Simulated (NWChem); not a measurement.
|  | SMILES | formula | geometry optimised at |
|---|---|---|---|
| A | [BeH][NH2] | BeNH3 | PBE0/def2-SVP |
| B | [AlH]([O]C)[F] | CH4AlFO | PBE0/def2-SVP |
| C | [PH3]->[AuH] | AuPH4 | PBE0/def2-SVP |
| D | [GeH3][InH2] | InGeH5 | PBE0/def2-SVP |

Problem. Rank by dipole moment, lowest first, as NWChem gives it at B3LYP/def2-SVP; def2 core potentials past Kr. Flexible species stand in one conformer each, which need not be the lowest.

Solution. D (0.30 D), B (1.27 D), A (1.90 D), C (5.12 D)
